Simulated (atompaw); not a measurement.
**Cutoff test, neptunium, PAW (atompaw)**

neptunium, PAW, made with atompaw 4.2.0.5 (PBE, scalar-relativistic). Core [Rn], reference 5f5 6d0 7s2 7p0. Waves: 7s (bound): rc 3.00 bohr; 7s channel at 1.35 Ry: rc 2.95 bohr; 7p (bound, empty): rc 3.00 bohr; 7p channel at 5.05 Ry: rc 3.00 bohr; 6d (bound, empty): rc 3.00 bohr; 6d channel at 1.35 Ry: rc 3.00 bohr; 5f (bound): rc 3.00 bohr; 5f channel at 0.3 Ry: rc 3.00 bohr. Local part: troulliermartins scheme with l = 4 at 0 Ry, radius 2.85 bohr. Core correction: smooth core density matched at 2.20 bohr. Augmentation charge: sinc compensation charge, radius 2.50 bohr; PAW radius 3.00 bohr; waves and projectors: custom rrkj vanderbiltortho.

The pseudo-atom Hamiltonian at the reference potential is diagonalised in spherical Bessel functions j_l(qr) that vanish at 20 bohr, with q² up to the cutoff. All-electron valence levels (Ry): 7s -0.2817, 7p -0.0730, 6d -0.1072, 5f -0.1026.

Q: How do the lowest levels (Ry) of each channel move with the cutoff, and are there ghosts?

A:

```tsv
cutoff (Ry)	s #1	s #2	s #3	p #1	p #2	d #1	f #1	Σ f·Δε (mRy)
8	-4.4075	-0.2817	0.0009	-0.2414	0.0184	-0.1049	-0.0770	128.3
10	-4.4915	-0.2817	0.0009	-1.2542	-0.0464	-0.1068	-0.0944	41.3
12	-4.5090	-0.2817	0.0009	-2.7670	-0.0692	-0.1071	-0.1004	11.1
18	-4.5110	-0.2818	0.0009	-4.3341	-0.0727	-0.1072	-0.1025	0.7
21	-4.5111	-0.2818	0.0009	-4.4193	-0.0728	-0.1072	-0.1025	0.5
25	-4.5113	-0.2818	0.0009	-4.4281	-0.0728	-0.1072	-0.1026	0.1
400	-4.5119	-0.2818	0.0009	-4.4506	-0.0729	-0.1072	-0.1026	0.0
```

Result: ghost states, extra bound levels that the all-electron valence spectrum of the same l lacks: s at -61.4 eV, p at -60.6 eV (a true bound ghost makes a file unfit for plane-wave use); 10 mRy is reached at 15 Ry and 1 mRy at 18 Ry.

The atompaw run behind this needed 61 s (wall time) on one thread (processor not recorded).
